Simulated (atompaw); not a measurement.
Building the PAW (atompaw) potential for Cl (Z = 17) (PBEsol, scalar-relativistic).

| Item | Value |
| --- | --- |
| Element | Cl (Z = 17) |
| Generator | atompaw 4.2.0.5 |
| Type | PAW |
| Functional | PBEsol |
| Relativity | scalar-relativistic |
| Frozen core | [He] |
| Valence charge | 15 |
| Reference configuration | 2s2 2p6 3s2 3p5 |
| Partial waves | 2s (bound): rc 0.55 bohr; 3s (bound): rc 0.95 bohr; 2p (bound): rc 0.40 bohr; 3p (bound): rc 0.95 bohr |
| Local potential | troulliermartins scheme with l = 2 at 1 Ry, radius 0.80 bohr |
| Core correction | smooth core density matched at 0.75 bohr |
| Augmentation charge | gaussian compensation charge, radius 0.90 bohr; PAW radius 0.95 bohr; waves and projectors: modrrkj vanderbiltortho |

All-electron outer shells of the reference configuration (PBEsol, scalar-relativistic, ld1.x):

```json
{"shell": "1s", "level (eV)": "-2746.82", "outermost node (bohr)": "–", "outermost maximum (bohr)": "0.06"}
{"shell": "2s", "level (eV)": "-252.19", "outermost node (bohr)": "0.12", "outermost maximum (bohr)": "0.36"}
{"shell": "2p", "level (eV)": "-191.42", "outermost node (bohr)": "–", "outermost maximum (bohr)": "0.30"}
{"shell": "3s", "level (eV)": "-20.62", "outermost node (bohr)": "0.56", "outermost maximum (bohr)": "1.27"}
{"shell": "3p", "level (eV)": "-8.56", "outermost node (bohr)": "0.53", "outermost maximum (bohr)": "1.43"}
```

Calculated quality:

```json
{
 "Cutoffs needed": "over 300 Ry and over 300 Ry (the cutoffs (Ry, on a coarse ladder) from which the occupation-weighted sum of valence levels, in a spherical-Bessel basis at the reference potential, stays within 10 and 1 mRy of its value at 400 Ry)",
 "Ghost test": "no extra level below or beside the all-electron valence levels (s, p, d, f tested) (spherical-Bessel basis up to 400 Ry, 20 bohr box)",
 "Lowest eigenvalue of the overlap operator": "0.52 (p channel)",
 "Overlap eigenvalues printed by atompaw (projector basis)": "0.635, 0.639, 133, 1.14e+04",
 "Share of each valence orbital outside the PAW sphere": "2s 2 %, 3s 86 %, 2p 2 %, 3p 91 %"
}
```

Generation and tests took about 1 s on one core of a shared server CPU.
